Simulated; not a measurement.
A set of 12 reactions (ligand exchange), with CCSD(T)/CBS values in kJ/mol:

```tsv
reaction	ΔE
`[SiH3][O][GeH]` + `BN[SiH2]F` → `BN([SiH3])[SiH2]F` + `[OH][GeH]`	51.9
`C=C[CH2][Al]([Cl])[Cl]` + `N=C=O` → `O=C=[N][Al]([Cl])[Cl]` + `C=CC`	-133.4
`[SiH3]BOC[SiH3]` + `[OH][Ga]([OH])[Cl]` → `[OH][Ga]([Cl])[O][SiH3]` + `BOC[SiH3]`	-123.4
`C[Si](O)(F)Cl` + NH₃ → `C[Si](N)(O)F` + HCl	41.6
`B[SiH2][CH2][GeH3]` + `C=N` → `B[SiH2]N=C` + `[CH3][GeH3]`	-31.1
`BN=CF` + `CC(O)[SiH3]` → `BOC(C)[SiH3]` + `N=CF`	-41.6
`BC(F)OC#C` + `CC(O)[SeH]` → `B[Se]C(C)O` + `C#COCF`	-126.7
`O[SiH](F)N[SiH3]` + `NN[SiH3]` → `NN([SiH3])[SiH3]` + `N[SiH](O)F`	-2.8
`C[SiH2]C(F)Br` + `S[SiH](Cl)Cl` → `C[SiH2]S[SiH](Cl)Cl` + `FCBr`	-82.7
`F[B](F)[AlH2]` + `O[SiH](O)Br` → `O[SiH](Br)[O][AlH2]` + `FBF`	-201.6
`C[Si](O)(F)Cl` + NH₃ → `N[Si](O)(F)Cl` + CH₄	-60.5
`FB[CH2][GeH3]` + `N[SiH2]S` → `N[SiH2][S][GeH3]` + `CBF`	-53.8
```

Isolated molecules relaxed with PBE0-D4/def2-TZVP; ΔE leaves out vibrations. CBS: MP2 limit from def2 TZ/QZ plus the TZ coupled-cluster correction, frozen cores. This one scheme is used for every species. Functionals use def2-TZVPP. B3LYP here is the variant with VWN-RPA as its local correlation; programs differ in this. For Br, Ga, Ge, Se outer-core shells are correlated without core-valence functions, which leaves a few kJ/mol of doubt a bond. Scalar relativity is left out up to krypton. Each species was taken in one conformer, which may not be the lowest.

Problem. Give the mean, mean absolute and largest difference (level minus CCSD(T)/CBS, kJ/mol) for: ωB97X-V, ωB97M-V, r2SCAN, PBE0, B3LYP, HF/def2-TZVPP, MP2/def2-TZVPP, SCS-MP2/def2-TZVPP, CCSD(T)/def2-TZVPP, HF/def2-QZVPP, MP2/def2-QZVPP, SCS-MP2/def2-QZVPP, MP2/CBS(def2), CCSD/CBS(def2). (Best estimate.)

Solution. The program gave:
```json
{"level": "ωB97X-V", "mean": "1.9", "mean absolute": "2.8", "largest": "8.7"}
{"level": "ωB97M-V", "mean": "1.5", "mean absolute": "2.3", "largest": "6.6"}
{"level": "r2SCAN", "mean": "1.9", "mean absolute": "4.8", "largest": "12.3"}
{"level": "PBE0", "mean": "4.9", "mean absolute": "6.4", "largest": "17.7"}
{"level": "B3LYP", "mean": "1.2", "mean absolute": "5.8", "largest": "-12.4"}
{"level": "HF/def2-TZVPP", "mean": "-7.2", "mean absolute": "14.6", "largest": "-41.6"}
{"level": "MP2/def2-TZVPP", "mean": "-3.1", "mean absolute": "3.5", "largest": "-10.9"}
{"level": "SCS-MP2/def2-TZVPP", "mean": "-3.4", "mean absolute": "4.2", "largest": "-13.8"}
{"level": "CCSD(T)/def2-TZVPP", "mean": "-0.5", "mean absolute": "1.0", "largest": "-2.5"}
{"level": "HF/def2-QZVPP", "mean": "-7.8", "mean absolute": "15.3", "largest": "-42.1"}
{"level": "MP2/def2-QZVPP", "mean": "-3.1", "mean absolute": "4.0", "largest": "-11.4"}
{"level": "SCS-MP2/def2-QZVPP", "mean": "-3.3", "mean absolute": "4.3", "largest": "-14.1"}
{"level": "MP2/CBS(def2)", "mean": "-2.7", "mean absolute": "4.1", "largest": "-10.4"}
{"level": "CCSD/CBS(def2)", "mean": "-0.6", "mean absolute": "2.4", "largest": "-7.3"}
```

The largest T1 diagnostic in the set is 0.018, for `N=C=O` (customary mark 0.02).

CCSD(T)/CBS is a level of theory with its own doubt, and the functionals carry their triple-zeta basis error, so these figures describe this set and don't rank the functionals.

Wall-clock times of runs on species here (2 to 14 atoms): PBE0-D4/def2-TZVPP single point (46 runs), 0.2 to 11 s each on 2 to 4 threads, plus one NVIDIA H100 GPU for one of the runs; wB97X-V/def2-TZVPP single point (46 runs), 0.6 to 20 s each on 2 to 4 threads, plus one NVIDIA H100 GPU for one of the runs; wB97M-V/def2-TZVPP single point (46 runs), 0.8 to 29 s each on 2 to 4 threads, plus one NVIDIA H100 GPU for one of the runs; MP2/def2-QZVPP single point (36 runs), 3.6 to 70 s each on 2 to 4 threads, plus one NVIDIA H100 GPU for 3 of the runs; PBE0-D4/def2-TZVP relaxation (46 runs), 0.65 s to 4 min each on 2 to 4 threads, plus one NVIDIA H100 GPU for 3 of the runs; PBE0-D4/def2-TZVP vibrational analysis (34 runs), 1.5 s to 6.4 min each on 2 to 4 threads. They ran on various AMD EPYC, Arm Neoverse and Intel Xeon processors (where recorded). Some hosts and some GPUs were shared, and the program was a development build.
